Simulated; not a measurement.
Born–Oppenheimer molecular dynamics of CH₂FOSi (6 atoms, charge 0, multiplicity 2). It starts from a relaxed structure.

Computed with an electronic-structure code, UHF/STO-3G.

```json
{
  "ensemble": "NVT, Nosé–Hoover chain",
  "time step": "0.5 fs",
  "steps asked": "166",
  "set temperature": "500 K",
  "thermostat": "time constant 300 fs, chain length 1",
  "masses": "H 2.014 u",
  "seed": "808154"
}
```

Frames 2.5 fs apart, positions in Å, forces in eV/Å.

Velocities at 35.0 fs (Å/ps):

```
C 0.92 0.94 -2.03
Si -2.33 -0.81 0.66
O 3.72 -0.04 -1.07
F 0.32 3.22 0.44
H 1.17 -16.59 0.67
H -6.68 -7.76 6.60
```

```xyz
6
Properties=species:S:1:pos:R:3:forces:R:3 time_fs=35.0 energy_less_start_eV=0.179 T=156
C -0.499 0.907 -0.928 -1.81 1.24 -0.77
Si -0.326 -0.401 0.247 -0.30 -0.27 0.91
O 1.194 -0.665 0.851 0.94 0.32 0.89
F -0.653 -1.782 -0.487 -0.19 -0.80 -0.36
H -1.517 1.307 -1.188 1.49 -0.15 -0.01
H 1.331 -0.140 1.685 -0.12 -0.33 -0.66
6
Properties=species:S:1:pos:R:3:forces:R:3 time_fs=37.5 energy_less_start_eV=0.157 T=199
C -0.501 0.911 -0.935 -0.49 0.37 -0.13
Si -0.332 -0.403 0.250 0.28 0.15 0.96
O 1.204 -0.665 0.850 0.35 0.13 0.29
F -0.653 -1.775 -0.487 -0.29 -1.10 -0.52
H -1.497 1.266 -1.188 0.11 0.49 -0.44
H 1.313 -0.163 1.693 0.04 -0.04 -0.15
6
Properties=species:S:1:pos:R:3:forces:R:3 time_fs=40.0 energy_less_start_eV=0.192 T=131
C -0.505 0.918 -0.942 1.03 -0.50 0.58
Si -0.337 -0.405 0.255 0.75 0.45 0.82
O 1.217 -0.664 0.850 -0.25 -0.15 -0.55
F -0.653 -1.772 -0.488 -0.33 -1.19 -0.57
H -1.474 1.240 -1.202 -1.41 1.05 -0.88
H 1.296 -0.188 1.696 0.20 0.35 0.60
6
Properties=species:S:1:pos:R:3:forces:R:3 time_fs=42.5 energy_less_start_eV=0.153 T=206
C -0.504 0.923 -0.947 0.18 -0.38 0.50
Si -0.341 -0.406 0.261 0.93 0.47 0.59
O 1.228 -0.663 0.848 -0.52 0.17 -0.19
F -0.655 -1.772 -0.491 -0.31 -1.05 -0.49
H -1.486 1.242 -1.240 -0.50 0.69 -0.60
H 1.284 -0.204 1.715 0.21 0.09 0.19
6
Properties=species:S:1:pos:R:3:forces:R:3 time_fs=45.0 energy_less_start_eV=0.146 T=221
C -0.503 0.926 -0.949 -1.45 0.15 -0.04
Si -0.343 -0.406 0.269 0.87 0.28 0.27
O 1.237 -0.662 0.846 -0.63 0.61 0.58
F -0.657 -1.776 -0.496 -0.22 -0.71 -0.30
H -1.512 1.264 -1.295 1.24 0.00 0.10
H 1.280 -0.218 1.739 0.19 -0.32 -0.61
6
Properties=species:S:1:pos:R:3:forces:R:3 time_fs=47.5 energy_less_start_eV=0.138 T=237
C -0.509 0.929 -0.952 -1.60 0.18 -0.15
Si -0.343 -0.405 0.277 0.69 0.02 -0.16
O 1.244 -0.659 0.845 -0.74 0.53 0.34
F -0.660 -1.782 -0.501 -0.11 -0.26 -0.03
H -1.504 1.287 -1.348 1.55 -0.26 0.41
H 1.281 -0.240 1.746 0.21 -0.21 -0.41
6
Properties=species:S:1:pos:R:3:forces:R:3 time_fs=50.0 energy_less_start_eV=0.097 T=315
C -0.522 0.933 -0.954 -0.11 -0.44 0.49
Si -0.342 -0.404 0.285 0.41 -0.17 -0.64
O 1.248 -0.654 0.845 -0.80 0.14 -0.61
F -0.664 -1.789 -0.507 0.02 0.18 0.24
H -1.454 1.304 -1.390 0.24 0.08 0.05
H 1.288 -0.267 1.744 0.23 0.19 0.48
6
Properties=species:S:1:pos:R:3:forces:R:3 time_fs=52.5 energy_less_start_eV=0.125 T=263
C -0.536 0.935 -0.955 1.50 -1.13 1.29
Si -0.339 -0.404 0.292 -0.01 -0.30 -1.03
O 1.250 -0.648 0.844 -0.61 0.13 -0.63
F -0.667 -1.796 -0.511 0.14 0.55 0.47
H -1.397 1.324 -1.432 -1.17 0.56 -0.55
H 1.302 -0.290 1.753 0.15 0.19 0.45
6
Properties=species:S:1:pos:R:3:forces:R:3 time_fs=55.0 energy_less_start_eV=0.125 T=262
C -0.543 0.932 -0.949 1.04 -0.74 0.86
Si -0.337 -0.404 0.296 -0.45 -0.47 -1.16
O 1.249 -0.641 0.840 -0.22 0.40 0.27
F -0.670 -1.800 -0.515 0.23 0.78 0.62
H -1.370 1.359 -1.488 -0.55 0.16 -0.09
H 1.320 -0.308 1.774 -0.05 -0.13 -0.50
6
Properties=species:S:1:pos:R:3:forces:R:3 time_fs=57.5 energy_less_start_eV=0.161 T=193
C -0.545 0.925 -0.939 -0.16 0.23 -0.29
Si -0.335 -0.406 0.298 -0.71 -0.62 -1.06
O 1.247 -0.633 0.837 0.05 0.36 0.40
F -0.672 -1.802 -0.516 0.28 0.85 0.68
H -1.357 1.397 -1.544 0.73 -0.68 0.95
H 1.336 -0.329 1.781 -0.20 -0.15 -0.67
6
Properties=species:S:1:pos:R:3:forces:R:3 time_fs=60.0 energy_less_start_eV=0.186 T=146
C -0.547 0.919 -0.931 -0.26 0.56 -0.65
Si -0.336 -0.408 0.298 -0.77 -0.60 -0.87
O 1.245 -0.624 0.836 0.05 0.04 -0.58
F -0.674 -1.802 -0.515 0.29 0.75 0.63
H -1.326 1.416 -1.575 0.87 -0.90 1.22
H 1.347 -0.353 1.771 -0.19 0.15 0.24
6
Properties=species:S:1:pos:R:3:forces:R:3 time_fs=62.5 energy_less_start_eV=0.162 T=191
C -0.551 0.916 -0.925 0.86 -0.08 0.18
Si -0.337 -0.412 0.296 -0.73 -0.35 -0.65
O 1.244 -0.615 0.832 0.07 -0.09 -1.05
F -0.674 -1.799 -0.513 0.24 0.49 0.48
H -1.272 1.411 -1.571 -0.23 -0.23 0.36
H 1.353 -0.374 1.768 -0.20 0.26 0.67
```

Of the whole run (83 fs, mean temperature of the second half 228 K): The conserved energy stayed within 0.12 meV per atom of its start (net change 0.096 meV per atom), so the integration is sound. The mean temperature of the second half is 54 % below the set value. A run of 0.083 ps of so small a system gives no equilibrium averages. Limits of this set-up: minimal basis.

Run time: 63 s on 1 thread of Arm Neoverse V1 (shared host), peak memory 0.077 GiB.
